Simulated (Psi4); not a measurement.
**MP2, SCS-MP2 and SOS-MP2 from spin components**

System: C$_{2}$H$_{6}$B, charge +1, singlet, geometry from GFN2-xTB (a state made from the parent by changing its charge). Level: MP2/STO-3G (Psi4). Sums are taken with unrounded values, so a last digit can differ.

Input for Psi4:
```
memory 2 GB

molecule mol {
1 1
C     1.466451   -0.103800    0.026186
B     0.000000    0.000000   -0.000000
C    -1.466451    0.103800   -0.026186
H     1.842185   -0.954529   -0.554860
H     1.962208    0.784280   -0.383778
H     1.864918   -0.231041    1.039875
H    -1.958855   -0.698401    0.536436
H    -1.877252    0.056299   -1.041823
H    -1.833204    1.043393    0.404150
}

set {
  basis sto-3g
  reference rhf
}

energy('mp2')
print_variables()
```

It gave an SCF energy of -102.446591 Eh, a same-spin correlation energy of -0.017302 Eh and an opposite-spin one of -0.117981 Eh.

**Question.** Work out the MP2, SCS-MP2 (6/5 and 1/3) and SOS-MP2 (1.3 and 0) correlation and total energies.

**Answer.** MP2: -0.117981 + (-0.017302) = -0.135283 Eh, total -102.581875 Eh, as the program printed. SCS-MP2: 1.2 × (-0.117981) + (-0.017302)/3 = -0.147345 Eh, total -102.593936 Eh. SOS-MP2: 1.3 × (-0.117981) = -0.153376 Eh, total -102.599967 Eh. Opposite spins carry 87 % of the MP2 correlation; same-spin pairs are already kept apart by exchange.
